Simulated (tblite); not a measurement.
Parent: `[CH:1]#[C:2][CH2:3][Si@@H:4]1[CH2:5][C@H:6]1[F:7]` with C2–C3–Si4–C5 27°, C5H7FSi.

Structures optimised with GFN2-xTB, isolated species. One conformer each, not checked by frequencies here.

```csv
coordinate of the parent,value
C1≡C2,1.197 Å
C2–C3,1.444 Å
C3–Si4,1.905 Å
Si4–C5,1.886 Å
C5–C6,1.535 Å
C6–F7,1.376 Å
Si4–C6,1.896 Å
C1–C2–C3,179.5°
C2–C3–Si4,111.7°
C3–Si4–C5,118.8°
C3–Si4–C6,117.9°
C5–Si4–C6,47.9°
Si4–C5–C6,66.4°
C5–C6–F7,114.7°
Si4–C6–C5,65.7°
Si4–C6–F7,120.0°
```

Task: How does the shared frame change in `[CH3:1]/[N:2]=[CH:3]/[C:4]#[C:5][CH2:6][Si@@H:7]1[CH2:8][C@H:9]1[F:10]` with C5–C6–Si7–C8 27°, C7H10FNSi? Atoms pair as C1 = C4, C2 = C5, C3 = C6, Si4 = Si7, C5 = C8, C6 = C9, F7 = F10 (parent first).

Result: 
```
   parent    relative  value in the relative  change
    C1≡C2       C4≡C5                1.205 Å  +0.008
    C2–C3       C5–C6                1.438 Å  -0.006
   C3–Si4      C6–Si7                1.909 Å  +0.004
   Si4–C5      Si7–C8                1.886 Å   0.000
    C5–C6       C8–C9                1.536 Å  +0.001
    C6–F7      C9–F10                1.375 Å  -0.001
   Si4–C6      Si7–C9                1.896 Å   0.000
 C1–C2–C3    C4–C5–C6                 178.3°    -1.2
C2–C3–Si4   C5–C6–Si7                 110.7°    -1.0
C3–Si4–C5   C6–Si7–C8                 118.1°    -0.7
C3–Si4–C6   C6–Si7–C9                 117.5°    -0.4
C5–Si4–C6   C8–Si7–C9                  47.9°     0.0
Si4–C5–C6   Si7–C8–C9                  66.4°     0.0
 C5–C6–F7   C8–C9–F10                 114.6°    -0.1
Si4–C6–C5   Si7–C9–C8                  65.7°     0.0
Si4–C6–F7  Si7–C9–F10                 119.9°    -0.1
```

Of the parent's bonds, C1–C2 changes most (+0.008 Å). Bonds of the relative outside the shared frame: C1–N2 1.424, N2=C3 1.262, C3–C4 1.409 Å. Point group C1 → C1.

Task: How does the shared frame change in `[F:1][C@@H:2]1[CH2:3][Si@H:4]1[CH2:5][C:6]#[C:7][CH:8]([Cl:9])[Cl:10]` with C3–Si4–C5–C6 25°, C6H7Cl2FSi? Atoms pair as C1 = C7, C2 = C6, C3 = C5, Si4 = Si4, C5 = C3, C6 = C2, F7 = F1 (parent first).

Result: 
```csv
parent,relative,value in the relative,change
C1≡C2,C7≡C6,1.202 Å,+0.005
C2–C3,C6–C5,1.436 Å,-0.008
C3–Si4,C5–Si4,1.911 Å,+0.006
Si4–C5,Si4–C3,1.885 Å,-0.001
C5–C6,C3–C2,1.536 Å,+0.001
C6–F7,C2–F1,1.374 Å,-0.002
Si4–C6,Si4–C2,1.896 Å,0.000
C1–C2–C3,C7–C6–C5,177.1°,-2.4
C2–C3–Si4,C6–C5–Si4,110.6°,-1.1
C3–Si4–C5,C5–Si4–C3,118.1°,-0.7
C3–Si4–C6,C5–Si4–C2,117.7°,-0.2
C5–Si4–C6,C3–Si4–C2,47.9°,0.0
Si4–C5–C6,Si4–C3–C2,66.4°,0.0
C5–C6–F7,C3–C2–F1,114.7°,0.0
Si4–C6–C5,Si4–C2–C3,65.7°,0.0
Si4–C6–F7,Si4–C2–F1,119.6°,-0.4
```

Of the parent's bonds, C2–C3 changes most (-0.008 Å). Bonds of the relative outside the shared frame: C7–C8 1.432, C8–Cl9 1.799, C8–Cl10 1.796 Å. Point group C1 → C1.

The numbers are calculated, not measured.

Cost: 3 timed runs behind this (GFN2-xTB geometry optimisation; inputs of 14 to 20 atoms) needed 0.77 to 2.9 s of wall time each, on one thread of Arm Neoverse N1 or Arm Neoverse V1. The hosts were shared, so the times are rough.
